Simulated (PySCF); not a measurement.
Substituent effects on chemical shifts

Parent skeleton `[GeH3:1][GeH2:2][GeH3:3]`; one hydrogen on atom 1 is replaced by X. Hydrogens on one atom are averaged.

- PBE0/pcSseg-1 with gauge-including orbitals
- PBE0-D3(BJ)/def2-SVP geometry
- program: PySCF
- one conformer, non-relativistic, gas phase, averaged over atoms made equivalent by symmetry, fast rotation or ring inversion

Shifts are taken against calculated references (same method and geometry level): 73Ge vs GeMe4; 1H vs TMS.

Parent (X = H): Ge1 -319.2, Ge2 -337.4, Ge3 -319.2, H(Ge1) 3.70, H(Ge2) 3.58, H(Ge3) 3.70 ppm. Effects are Δδ = δ(X) − δ(H), positive for deshielding.

(1) Give Δδ (ppm) for X = CH2OCH3, CN, tBu, OSiMe3, cBu, C2F5.

(2) Which position responds most, and to which substituents?

Results:

(1) 
```csv
X,SMILES,Ge1,Ge2,Ge3,H(Ge1),H(Ge2),H(Ge3)
CH2OCH3,CO[CH2][GeH2][GeH2][GeH3],+119.6,-7.0,+8.2,+0.49,-0.06,-0.07
CN,N#[C][GeH2][GeH2][GeH3],+51.7,+6.9,-4.1,+0.72,+0.12,+0.21
tBu,C[C](C)(C)[GeH2][GeH2][GeH3],+161.0,-14.6,+1.1,+0.30,-0.08,+0.06
OSiMe3,C[Si](C)(C)[O][GeH2][GeH2][GeH3],+270.0,-3.7,+4.4,+1.83,+0.00,+0.13
cBu,[GeH3][GeH2][GeH2][CH]1CCC1,+124.0,-18.3,+7.6,+0.30,+0.03,+0.07
C2F5,FC(F)(F)[C](F)(F)[GeH2][GeH2][GeH3],+112.2,-2.0,+5.1,+0.73,+0.09,+0.13
```

(2) Ge1: from +51.7 ppm with CN to +270.0 ppm with OSiMe3.

Cost: 7 timed runs behind this (PBE0/pcSseg-1 NMR shielding; inputs of 11 to 24 atoms) took 26 s to 3.4 min of wall time each (median 84 s), on one thread of various Arm Neoverse processors. The hosts were shared with other jobs.
